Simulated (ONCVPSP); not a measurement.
**BLYP ONCV dataset for Ca, scalar-relativistic all-electron reference.**

Input for ONCVPSP 4.0.1:

```
# ATOM AND REFERENCE CONFIGURATION
# atsym  z   nc   nv     iexc    psfile
  Ca 20.00    5    1  -106131      upf
#
#   n    l    f
    1    0    2.00
    2    0    2.00
    2    1    6.00
    3    0    2.00
    3    1    6.00
    4    0    2.00
#
# PSEUDOPOTENTIAL AND OPTIMIZATION
# lmax
    2
#
#   l,   rc,      ep,       ncon, nbas, qcut
    0    3.50    0.00    3    7    2.20
    1    2.75    0.16    3    6    2.50
    2    3.60    0.43    3    6    2.30
#
# LOCAL POTENTIAL
# lloc, lpopt,  rc(5),   dvloc0
    4    5    2.50    4.00
#
# VANDERBILT-KLEINMAN-BYLANDER PROJECTORs
# l, nproj, debl
    0    1    3.80
    1    2    0.60
    2    1    1.50
#
# MODEL CORE CHARGE
# icmod, fcfact, rcfact
    4    0.55    0.00
#
# LOG DERIVATIVE ANALYSIS
# epsh1, epsh2, depsh
   -2.00    5.00    0.02
#
# OUTPUT GRID
# rlmax, drl
    6.00    0.01
#
# TEST CONFIGURATIONS
# ncnf
    4
# nvcnf
#   n    l    f
    1
    4    0    1.00
#
    1
    4    0    1.50
#
    2
    4    0    1.00
    4    1    1.00
#
    2
    4    0    1.00
    3    2    1.00
#
```

Command:

```bash
oncvpsp.x < Ca.dat > Ca.out
```

The program printed (shortened: citation, most of the input echo, consistency checks and plot data are left out):

```
[... start of the log left out ...]
      PSP excitation error= -7.46D-04

Test configuration 2

   n   l     f        eae           eps        diff
   1   0  2.0000 -145.32398962
   2   0  2.0000  -15.34471825
   2   1  6.0000  -12.42588179
   3   0  2.0000   -1.83968614
   3   1  6.0000   -1.14027759
   4   0  1.5000   -0.22766367   -0.22837119   -7.08D-04

    Total energies and differences
      AE_ref= -6.80564054D+02  AE_tst= -6.80474295D+02  dif=  8.98D-02
      PS_ref= -6.70823794D-01  PS_tst= -5.80898937D-01  dif=  8.99D-02
      PSP excitation error= -1.66D-04

Test configuration 3

   n   l     f        eae           eps        diff
   1   0  2.0000 -145.25280957
   2   0  2.0000  -15.27398873
   2   1  6.0000  -12.35503962
   3   0  2.0000   -1.76927608
   3   1  6.0000   -1.06966982
   4   0  1.0000   -0.15869588   -0.15864862    4.73D-05
   4   1  1.0000   -0.06457862   -0.06505898   -4.80D-04

    Total energies and differences
      AE_ref= -6.80564054D+02  AE_tst= -6.80473202D+02  dif=  9.09D-02
      PS_ref= -6.70823794D-01  PS_tst= -5.80527960D-01  dif=  9.03D-02
      PSP excitation error=  5.56D-04

Test configuration 4

sratom123: lschfb convergence ERROR n,l,iter=   3   0  10
```

The run stopped because the all-electron bound-state solver failed for one shell.

The run took about 6.3 s on one core of a shared server CPU.
